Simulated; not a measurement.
Species: Am XLII. Configuration: [Kr] 4d10 4f8 (the NIST ground configuration). Method: Dirac Kohn-Sham, exchange-only PBE, spin-unpolarised, spherical densities, finite nucleus; open shells fill j = l - 1/2 first; Fermi nuclear charge, rms radius 5.9048 fm; computed with a radial shooting solver on a logarithmic mesh with Libxc functionals.

Normalised radial functions P(r) = r R(r) (large component), r in bohr:

```
   r/bohr * 4f7/2 (the largest magnitude, 1.92, reaches the edge; | marks zero)
 0.001676 *
 0.002165 *
 0.002797 *
 0.003613 *
 0.004668 *
 0.006029 *
 0.007788 *
  0.01006 *
    0.013 *
  0.01679 *
  0.02169 *
  0.02801 |*
  0.03618 |*
  0.04674 |  *
  0.06038 |    *
  0.07799 |          *
   0.1007 |                  *
   0.1301 |                             *
   0.1681 |                                          *
   0.2172 |                                                    *
   0.2805 |                                                      *
   0.3624 |                                             *
   0.4681 |                            *
   0.6046 |            *
    0.781 |   *
    1.009 |*
    1.303 *
    1.684 *
```

4f7/2: eigenvalue -1893.2 eV, 0 radial nodes, <r> = 0.303 bohr, 90 % of the charge inside 0.455 bohr.

The calculation behind this took 0.12 s on one thread (processor not recorded).
